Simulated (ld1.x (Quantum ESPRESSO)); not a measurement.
# Logarithmic derivatives: S, PAW

- Element: S (Z = 16)
- Generator: ld1.x (Quantum ESPRESSO) 7.5
- Type: PAW
- Functional: PBE
- Relativity: scalar-relativistic
- Frozen core: [Ne]
- Valence charge: 6
- Reference configuration: 3s2 3p4
- Partial waves: 3s (bound): rcut 1.00, rcutus 1.35 bohr; 3s channel at -0.7 Ry: rcut 1.00, rcutus 1.35 bohr; 3p (bound): rcut 0.90, rcutus 1.20 bohr; 3p channel at 0.95 Ry: rcut 0.90, rcutus 1.20 bohr; 3d channel at 0.25 Ry: rcut 1.30, rcutus 2.16 bohr
- Local potential: all-electron potential smoothed inside 1.20 bohr (lloc = -1)
- Core correction: a·sin(br)/r model core inside 1.00 bohr
- Augmentation charge: PSQ, inside the norm-conserving radii

The phase is arctan(r·u′/u) with u = r·R(r), unwrapped; energies in Ry, scanned from -3 to 5 Ry. A pole is an energy at which the radial function vanishes at the test radius. The pseudo phase is shifted by a multiple of π to meet the all-electron one at the reference energy, and phase errors are pseudo minus all-electron; the curves can meet again beyond the range given. Levels narrower than the energy grid can be missing from the lists of poles.

| channel | radius (bohr) | reference energy (Ry) | poles, all-electron | poles, pseudo | unbroken range about the reference energy with phases within 0.05 rad | phase error 1 Ry above the reference energy (rad) |
| --- | --- | --- | --- | --- | --- | --- |
| s | 2.36 | -1.27 | -0.49 | -0.49 | below 3.1 | -0.000 |
| p | 2.36 | -0.52 | 0.59 | 0.59 | below 3.7 | +0.000 |
| d | 2.36 | 0.25 | 2.02 | 2.25 | below 2.4 | +0.028 |

Phases in the p channel:

```json
{"E (Ry)": "-3.00", "all-electron": "1.280", "pseudo": "1.280"}
{"E (Ry)": "-2.76", "all-electron": "1.261", "pseudo": "1.261"}
{"E (Ry)": "-2.52", "all-electron": "1.238", "pseudo": "1.238"}
{"E (Ry)": "-2.28", "all-electron": "1.208", "pseudo": "1.208"}
{"E (Ry)": "-2.04", "all-electron": "1.168", "pseudo": "1.168"}
{"E (Ry)": "-1.80", "all-electron": "1.113", "pseudo": "1.113"}
{"E (Ry)": "-1.56", "all-electron": "1.031", "pseudo": "1.031"}
{"E (Ry)": "-1.32", "all-electron": "0.896", "pseudo": "0.896"}
{"E (Ry)": "-1.08", "all-electron": "0.642", "pseudo": "0.642"}
{"E (Ry)": "-0.84", "all-electron": "0.123", "pseudo": "0.123"}
{"E (Ry)": "-0.60", "all-electron": "-0.608", "pseudo": "-0.608"}
{"E (Ry)": "-0.36", "all-electron": "-1.076", "pseudo": "-1.076"}
{"E (Ry)": "-0.12", "all-electron": "-1.306", "pseudo": "-1.306"}
{"E (Ry)": "0.12", "all-electron": "-1.434", "pseudo": "-1.434"}
{"E (Ry)": "0.36", "all-electron": "-1.515", "pseudo": "-1.515"}
{"E (Ry)": "0.60", "all-electron": "-1.574", "pseudo": "-1.574"}
{"E (Ry)": "0.84", "all-electron": "-1.619", "pseudo": "-1.619"}
{"E (Ry)": "1.08", "all-electron": "-1.658", "pseudo": "-1.658"}
{"E (Ry)": "1.32", "all-electron": "-1.693", "pseudo": "-1.693"}
{"E (Ry)": "1.56", "all-electron": "-1.727", "pseudo": "-1.729"}
{"E (Ry)": "1.80", "all-electron": "-1.761", "pseudo": "-1.757"}
{"E (Ry)": "2.04", "all-electron": "-1.798", "pseudo": "-1.795"}
{"E (Ry)": "2.28", "all-electron": "-1.840", "pseudo": "-1.837"}
{"E (Ry)": "2.52", "all-electron": "-1.890", "pseudo": "-1.885"}
{"E (Ry)": "2.76", "all-electron": "-1.953", "pseudo": "-1.946"}
{"E (Ry)": "3.00", "all-electron": "-2.036", "pseudo": "-2.026"}
{"E (Ry)": "3.24", "all-electron": "-2.155", "pseudo": "-2.138"}
{"E (Ry)": "3.48", "all-electron": "-2.336", "pseudo": "-2.304"}
{"E (Ry)": "3.72", "all-electron": "-2.622", "pseudo": "-2.565"}
{"E (Ry)": "3.96", "all-electron": "-3.050", "pseudo": "-2.960"}
{"E (Ry)": "4.20", "all-electron": "-3.526", "pseudo": "-3.429"}
{"E (Ry)": "4.44", "all-electron": "-3.888", "pseudo": "-3.814"}
{"E (Ry)": "4.68", "all-electron": "-4.118", "pseudo": "-4.065"}
{"E (Ry)": "4.92", "all-electron": "-4.263", "pseudo": "-4.225"}
```

Cost: the run behind this took 1.4 s of wall time on one thread (processor not recorded).
